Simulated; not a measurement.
Two structures of C$_{3}$H$_{10}$AlCl, closed shell, reached by relaxing down either side of one saddle point (PBE0-D4/def2-TZVP). Energies are electronic, without zero-point energy. Program: an electronic-structure code. Basis: def2-TZVPP and def2-QZVPP. Cores are frozen in the correlated methods. Extrapolation: Hartree–Fock as exp(−7.88 √X), correlation as X^−2.97. First:

Al1  (-0.141, -0.159, -0.073)
C2  (1.384, -0.724, 1.044)
C3  (-0.005, -0.322, -2.023)
C4  (-1.899, 0.079, 0.766)
H5  (1.655, 2.049, 0.828)
Cl6  (0.673, 2.450, 0.105)
H7  (1.364, -0.288, 2.049)
H8  (2.355, -0.498, 0.590)
H9  (1.363, -1.811, 1.186)
H10  (-0.263, -1.340, -2.339)
H11  (-0.691, 0.350, -2.547)
H12  (1.005, -0.124, -2.394)
H13  (-2.549, 0.745, 0.191)
H14  (-1.830, 0.475, 1.784)
H15  (-2.421, -0.883, 0.835)
(Å)

Second:

Al1  (-0.550, 0.752, -0.481)
C2  (1.658, -0.491, 1.194)
C3  (0.042, -0.228, -2.051)
C4  (-1.890, 0.185, 0.806)
H5  (1.569, 0.576, 0.968)
Cl6  (0.128, 2.756, -0.312)
H7  (1.611, -0.619, 2.274)
H8  (2.614, -0.845, 0.811)
H9  (0.860, -1.081, 0.738)
H10  (-0.138, -1.303, -1.966)
H11  (-0.493, 0.124, -2.940)
H12  (1.107, -0.071, -2.242)
H13  (-2.858, 0.638, 0.568)
H14  (-1.632, 0.507, 1.819)
H15  (-2.030, -0.899, 0.815)
(Å)

(1) Which bonds change from the first to the second?

(2) Give the saddle point's structure and its height above each. (An estimate is asked for; the value comes from the calculation.)

No T1 diagnostic of these runs exceeds 0.010. The end structure is not quite a true minimum (one mode of 55i cm⁻¹).

Results:

(1) C₃H₉Al ([CH3][Al]([CH3])[CH3]) + HCl → C₂H₆AlCl ([CH3][Al]([CH3])[Cl]) + CH₄; bonds formed: Al1–Cl6, C2–H5; bonds broken: Al1–C2, H5–Cl6.

(2) The calculation gives: 5.80 kcal/mol above the first and 47.29 kcal/mol above the second (CCSD(T) at an estimated basis limit (MP2 extrapolated from triple and quadruple zeta, plus CCSD(T) − MP2 in triple zeta)).
```
15
angstrom
Al -0.1732 0.0534 -0.1252
C 1.4108 -0.4907 1.0250
C 0.0470 -0.2993 -2.0317
C -1.8847 0.1145 0.8106
H 1.2581 1.2113 0.6889
Cl 0.7821 2.4107 0.1882
H 1.4589 -0.2026 2.0789
H 2.4179 -0.4563 0.6000
H 1.1400 -1.5588 1.0379
H -0.1126 -1.3606 -2.2521
H -0.6729 0.2623 -2.6338
H 1.0488 -0.0425 -2.3853
H -2.6158 0.7265 0.2742
H -1.7888 0.5211 1.8212
H -2.3155 -0.8889 0.9032
```

Hydrogen chloride, the by-product of chloride precursors, can attack films and sites by steps of this kind.

Labels in which every atom is bracketed show which atoms are joined, not bond orders.

For scale, one of the runs: CCSD(T)/def2-TZVPP, 317 basis functions, launched by `dft run in.yaml --threads 8 --pin off --events-out ev --progress --plain --max-ram 19148MiB`. The run took 4.2 min on 8 CPU threads of an Arm Neoverse V1 (shared host), with 12 GiB of host memory at its peak.
